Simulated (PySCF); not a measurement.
Structure problem from calculated spectra and properties.

Elements present: Ge, H and Si. Monoisotopic mass: 183.8819 u.

- UV, first state: lowest singlet excitation: 6.90 eV (180 nm, f = 0.304) [TDDFT CAM-B3LYP/def2-SVPD]
- Triplet: lowest triplet excitation (Tamm–Dancoff): 6.05 eV [TDA CAM-B3LYP/def2-SVPD]
- Polarisability: 100.0 au [CAM-B3LYP/def2-SVPD]
- Rotational structure: rotational constants A, B, C: 7.636, 0.820, 0.761 GHz [PBE0-D3(BJ)/def2-SVP]
- 1H NMR: chemical shifts (computed TMS as zero) by class: 3.70 (6 H), 3.67 (2 H) ppm [GIAO B3LYP/pcSseg-1 (pcSseg-2 on Ge)]
- XPS: Si2p3/2 106.4, Si1s 1846.1 eV [ΔSCF SCAN, pcX-2 on the ionised atom, pcseg-1 elsewhere, spin-free X2C, 2p3/2 from a spin–orbit splitting computed afterwards within the 2p shell]
- NMR, other nuclei: isotropic shieldings of nuclei other than C and H, by class: 433 (1 Si), 1627 (2 Ge) ppm [GIAO B3LYP/pcSseg-1 (pcSseg-2 on Ge)]
- Dipole: 0.16 D [CAM-B3LYP/def2-SVPD]

Electronic properties: PySCF, gas phase, density fitting. Levels stand in brackets. Geometry: PBE0-D3(BJ)/def2-SVP; no solvent, vibrations or thermal averaging. Relativistic effects, spin–orbit coupling among them, are left out (core-ionisation runs apart) although an element past zinc is present. NMR values are class means; diastereotopic atoms form classes of their own.

Question: Which formula fits the mass and the elements?

Answer: Ge2H8Si (calculated 183.8819). No other formula that holds each of these elements comes within 0.0003 u with a fitting electron parity and a possible valence count.

Question: Propose a structure and show how it fits.

Answer: Hydrogen classes from least to most shielded: 6 H on 2 like atoms (germanium bonded to Si and 3 H) (3.70 ppm), 2 H on a silicon bonded to 2 Ge and 2 H (3.67 ppm). The other shieldings belong to: 433 ppm, silicon bonded to 2 Ge and 2 H; 1627 ppm, germanium bonded to Si and 3 H. The core levels belong to: Si2p3/2 106.4 eV, silicon bonded to 2 Ge and 2 H; Si1s 1846.1 eV, silicon bonded to 2 Ge and 2 H. No core level of Ge was computed. By its constants the optimised geometry is an asymmetric top. Structure: Si(GeH3)2H2 (`[H][Si]([H])([GeH3])[GeH3]`). Computed isomers that give other values at the same levels: `[SiH3][GeH2][GeH3]` (rotational constant A: 5.316 GHz; this holds for the one conformer computed). The assignments are read from this structure; whether some other isomer fits the data as well wasn't checked. NMR values of atoms bound to Ge lack the spin–orbit term that these neighbours bring.

Cost: 5 timed runs behind this (inputs of 11 atoms) needed 8.8 to 54 s of wall time each (median 32 s), on one thread of Arm Neoverse V1 (where recorded). Among them: B3LYP/pcSseg-1 Ge:pcSseg-2 NMR shielding, 19 s; TDDFT CAM-B3LYP/def2-SVPD, 32 s; PBE0-D3(BJ)/def2-SVP geometry optimisation (2 runs), 33 to 54 s each. This isn't a like-for-like benchmark. Some hosts were shared with other jobs.
